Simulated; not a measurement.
## Nudged elastic band run: Cl4H2Sn

The input (input.yaml):

```yaml
crystal:
  periodic: [false, false, false]
  atoms:
    - { symbol: Sn, position_ang: [0.323532, 0.0, -0.176039] }
    - { symbol: H, position_ang: [0.405343, 0.0, 1.525392] }
    - { symbol: Cl, position_ang: [2.506323, 0.0, -1.052291] }
    - { symbol: Cl, position_ang: [-0.740939, 1.900518, -1.044007] }
    - { symbol: Cl, position_ang: [-0.740939, -1.900518, -1.044007] }
    - { symbol: Cl, position_ang: [-2.866021, 0.0, 1.591776] }
    - { symbol: H, position_ang: [-2.492397, 0.0, 2.827775] }
basis:
  gaussian: { orbitals: def2-SVP }
hamiltonian:
  xc: b3lyp
  dispersion: d4
neb:
  order_check: false
  images: 7
  f_tol: 0.05
  max_iterations: 60
  final_atoms:
    - { symbol: Sn, position_ang: [-0.6196524, 5.07e-06, -0.81307986] }
    - { symbol: H, position_ang: [0.12759833, -4.353e-05, 3.32449072] }
    - { symbol: Cl, position_ang: [1.40696645, 5.427e-05, 0.34773632] }
    - { symbol: Cl, position_ang: [-0.73816009, 1.90948612, -2.15101648] }
    - { symbol: Cl, position_ang: [-0.73820517, -1.90951588, -2.15095053] }
    - { symbol: Cl, position_ang: [-2.41365141, 5.781e-05, 0.68223439] }
    - { symbol: H, position_ang: [-0.62999371, -4.386e-05, 3.38918444] }
  initial_path:
    images:
      - { positions_ang: [[0.323532, 0.0, -0.176039], [0.405343, 0.0, 1.525392], [2.506323, 0.0, -1.052291], [-0.740939, 1.900518, -1.044007], [-0.740939, -1.900518, -1.044007], [-2.866021, 0.0, 1.591776], [-2.492397, 0.0, 2.827775]] }
      - { positions_ang: [[0.24464574, 0.0, -0.12922784], [0.29472413, 0.0, 1.66922364], [2.45408772, 0.0, -0.97472973], [-0.83308524, 1.9170385, -0.98690829], [-0.83308524, -1.9170385, -0.98690829], [-2.79490596, 0.0, 1.396329], [-2.13747915, 0.0, 2.64082052]] }
      - { positions_ang: [[0.16575948, 0.0, -0.08241669], [0.18410527, 0.0, 1.81305527], [2.40185244, 0.0, -0.89716846], [-0.92523148, 1.933559, -0.92980958], [-0.92523148, -1.933559, -0.92980958], [-2.72379093, 0.0, 1.20088201], [-1.7825613, 0.0, 2.45386604]] }
      - { positions_ang: [[0.08687321, 0.0, -0.03560553], [0.0734864, 0.0, 1.95688691], [2.34961715, 0.0, -0.8196072], [-1.01737771, 1.9500795, -0.87271087], [-1.01737771, -1.9500795, -0.87271087], [-2.65267589, 0.0, 1.00543501], [-1.42764345, 0.0, 2.26691156]] }
      - { positions_ang: [[0.00798695, 0.0, 0.01120562], [-0.03713246, 0.0, 2.10071854], [2.29738187, 0.0, -0.74204593], [-1.10952395, 1.9666, -0.81561216], [-1.10952395, -1.9666, -0.81561216], [-2.58156085, 0.0, 0.80998801], [-1.07272561, 0.0, 2.07995707]] }
      - { positions_ang: [[-0.14892289, 1.27e-06, -0.19486575], [0.00405024, -1.088e-05, 2.40666159], [2.07477802, 1.357e-05, -0.46960037], [-1.01668299, 1.95232153, -1.14946324], [-1.01669426, -1.95232897, -1.14944675], [-2.53958349, 1.445e-05, 0.77804961], [-0.96204263, -1.097e-05, 2.40726392]] }
      - { positions_ang: [[-0.30583272, 2.54e-06, -0.40093712], [0.04523293, -2.176e-05, 2.71260463], [1.85217416, 2.713e-05, -0.19715481], [-0.92384202, 1.93804306, -1.48331432], [-0.92386456, -1.93805794, -1.48328135], [-2.49760613, 2.891e-05, 0.7461112], [-0.85135966, -2.193e-05, 2.73457076]] }
      - { positions_ang: [[-0.46274256, 3.8e-06, -0.60700849], [0.08641563, -3.265e-05, 3.01854768], [1.62957031, 4.07e-05, 0.07529076], [-0.83100105, 1.92376459, -1.8171654], [-0.83103487, -1.92378691, -1.81711594], [-2.45562877, 4.336e-05, 0.7141728], [-0.74067669, -3.29e-05, 3.0618776]] }
      - { positions_ang: [[-0.6196524, 5.07e-06, -0.81307986], [0.12759833, -4.353e-05, 3.32449072], [1.40696645, 5.427e-05, 0.34773632], [-0.73816009, 1.90948612, -2.15101648], [-0.73820517, -1.90951588, -2.15095053], [-2.41365141, 5.781e-05, 0.68223439], [-0.62999371, -4.386e-05, 3.38918444]] }
```

Launched with:

```bash
$ dft run input.yaml --threads 4 --pin off --max-ram 5120MiB --backend cpu --events-out ev --progress --plain --runs-dir out
```

Output, in part (warnings, iteration lines, the closing report on the highest movable image, with atoms numbered from 0):

```
NEB end point (image 0): max|allowed force component| = 7.324e-3 eV/Å (the criterion of neb.relax_end_points is 1.000e-2)
NEB end point (image 8): max|allowed force component| = 3.306e-3 eV/Å (the criterion of neb.relax_end_points is 1.000e-2)
NEB iter   1: max|band force component| = 4.824e0 eV/Å  barrier→ = 2.8862 eV  barrier← = 3.3866 eV  Δτ_max = 0.2000 Å  (236 SCF iters)
NEB iter   2: max|band force component| = 3.684e0 eV/Å  barrier→ = 2.4475 eV  barrier← = 2.9478 eV  Δτ_max = 0.2000 Å  (207 SCF iters)
NEB iter   3: max|band force component| = 4.553e0 eV/Å  barrier→ = 1.6290 eV  barrier← = 2.1293 eV  Δτ_max = 0.1026 Å  (204 SCF iters)
NEB iter   4: max|band force component| = 8.939e-1 eV/Å  barrier→ = 1.2948 eV  barrier← = 1.7952 eV  Δτ_max = 0.2000 Å  (196 SCF iters)
NEB iter   5: max|band force component| = 6.770e-1 eV/Å  barrier→ = 1.0187 eV  barrier← = 1.5190 eV  Δτ_max = 0.1994 Å  (193 SCF iters)
NEB iter   6: max|band force component| = 1.257e0 eV/Å  barrier→ = 1.0699 eV  barrier← = 1.5703 eV  CI = image 3  Δτ_max = 0.2000 Å  (193 SCF iters)
NEB iter   7: max|band force component| = 1.257e0 eV/Å  barrier→ = 1.4145 eV  barrier← = 1.9149 eV  CI = image 3  Δτ_max = 0.0990 Å  (197 SCF iters)
NEB iter   8: max|band force component| = 7.690e-1 eV/Å  barrier→ = 1.4020 eV  barrier← = 1.9024 eV  CI = image 3  Δτ_max = 0.1925 Å  (190 SCF iters)
NEB iter   9: max|band force component| = 2.039e0 eV/Å  barrier→ = 1.3722 eV  barrier← = 1.8726 eV  CI = image 3  Δτ_max = 0.1018 Å  (187 SCF iters)
NEB iter  10: max|band force component| = 3.171e-1 eV/Å  barrier→ = 1.3657 eV  barrier← = 1.8661 eV  CI = image 3  Δτ_max = 0.1449 Å  (187 SCF iters)
NEB iter  11: max|band force component| = 2.542e-1 eV/Å  barrier→ = 1.3640 eV  barrier← = 1.8643 eV  CI = image 3  Δτ_max = 0.0589 Å  (167 SCF iters)
NEB iter  12: max|band force component| = 9.055e-2 eV/Å  barrier→ = 1.3638 eV  barrier← = 1.8642 eV  CI = image 3  Δτ_max = 0.0274 Å  (151 SCF iters)
NEB iter  13: max|band force component| = 5.339e-2 eV/Å  barrier→ = 1.3638 eV  barrier← = 1.8641 eV  CI = image 3  Δτ_max = 0.0192 Å  (151 SCF iters)
NEB iter  14: max|band force component| = 5.728e-2 eV/Å  barrier→ = 1.3638 eV  barrier← = 1.8641 eV  CI = image 3  Δτ_max = 0.0097 Å  (146 SCF iters)
NEB iter  15: max|band force component| = 3.243e-2 eV/Å  barrier→ = 1.3638 eV  barrier← = 1.8641 eV  CI = image 3  Δτ_max = 0.0000 Å  (313 SCF iters)
Total energy: -55944.78134804 eV, -2055.9327938055 hartree
Atom 0 at    -0.307233     0.000001    -0.082089 Å, force     0.000561     0.000000    -0.000178 eV/Å
Atom 1 at    -0.008715    -0.000001     1.852778 Å, force    -0.000118     0.000000     0.000158 eV/Å
Atom 2 at     2.050284     0.000000    -0.290328 Å, force    -0.000629    -0.000000     0.000109 eV/Å
Atom 3 at    -0.921148     1.997656    -1.131246 Å, force     0.000011     0.000146    -0.000026 eV/Å
Atom 4 at    -0.921148    -1.997655    -1.131244 Å, force     0.000011    -0.000146    -0.000026 eV/Å
Atom 5 at    -2.517593     0.000000     1.428395 Å, force     0.000204    -0.000000     0.000166 eV/Å
Atom 6 at    -0.979545    -0.000001     1.982332 Å, force    -0.000040     0.000000    -0.000203 eV/Å
Dipole moment:     0.075638     0.000000     0.243121 e Å
```

The forces met the threshold. A vibrational analysis at the climbing image gives one clearly imaginary mode, 1164i cm⁻¹: a first-order saddle point. The orbitals stay closed-shell, which can raise the energy where a bond breaks towards radicals; this wasn't checked here.

Final band (atoms are numbered from 1 in the order of the input):

```
image  path coordinate (Å)  energy (eV)  Sn1–H2 (Å)  Cl6–H7 (Å)  Sn1–Cl6 (Å)
    0                 0.00         0.00        1.70        1.29         3.65
    1                 0.76         0.05        1.70        1.29         3.53
    2                 1.53         0.33        1.73        1.31         3.17
    3                 2.29         1.36        1.96        1.63         2.68
    4                 2.90         0.51        2.33        2.11         2.45
    5                 3.51        -0.06        2.79        2.42         2.37
    6                 4.12        -0.33        3.24        2.63         2.35
    7                 4.73        -0.47        3.71        2.87         2.34
    8                 5.33        -0.50        4.20        3.24         2.34
```

The run took 3.6 min on 4 threads of Arm Neoverse V1, with other jobs on the host, peak memory 0.31 GiB.
